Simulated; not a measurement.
Reaction (redistribution): `C[O][SnH2][S]C` + `C=N[SiH](N)Cl` → `C[O][SnH]([Cl])[S]C` + `C=N[SiH2]N`

Calculated with an electronic-structure code (gas phase, PBE0-D4/def2-TZVP geometries, no zero-point term in ΔE). CCSD(T)/CBS is the MP2 limit (def2-TZVPP, def2-QZVPP) plus CCSD(T) − MP2 in def2-TZVPP, frozen cores. Functionals use def2-TZVPP. Elements past krypton have def2 core potentials. For Sn outer-core shells are correlated without core-valence functions, which leaves a few kJ/mol of doubt a bond. One conformer a species, not always the lowest.

| level | ΔE (kcal/mol) |
| --- | --- |
| PBE | 2.5 |
| HF/def2-QZVPP | 1.7 |

Task: What does CCSD(T)/CBS give? (Best estimate.)

Result: Computed: +1.9 kcal/mol. The listed levels differ from it by 0.6, -0.2 kcal/mol.

Largest T1 diagnostic among the species: 0.013.

In def2-TZVPP, CCSD(T) changes the Hartree–Fock value by +1.0 kcal/mol (the triples alone add −0.2 kcal/mol) and MP2 changes it by +1.0 kcal/mol. From PBE to PBE0 (25 % exact exchange), in def2-TZVPP and without D4, ΔE moves by +0.7 kcal/mol.

CCSD(T)/CBS has its own doubt, a few kJ/mol and more with outer-core shells, so smaller differences from it don't rank the levels.

Wall times of runs on species here: PBE0-D4/def2-TZVP vibrational analysis (2 runs), 2.2 to 2.3 min each. They ran on 2 to 4 threads of Arm Neoverse V2 or Intel Xeon Platinum 8488C. Shared hosts; development build.
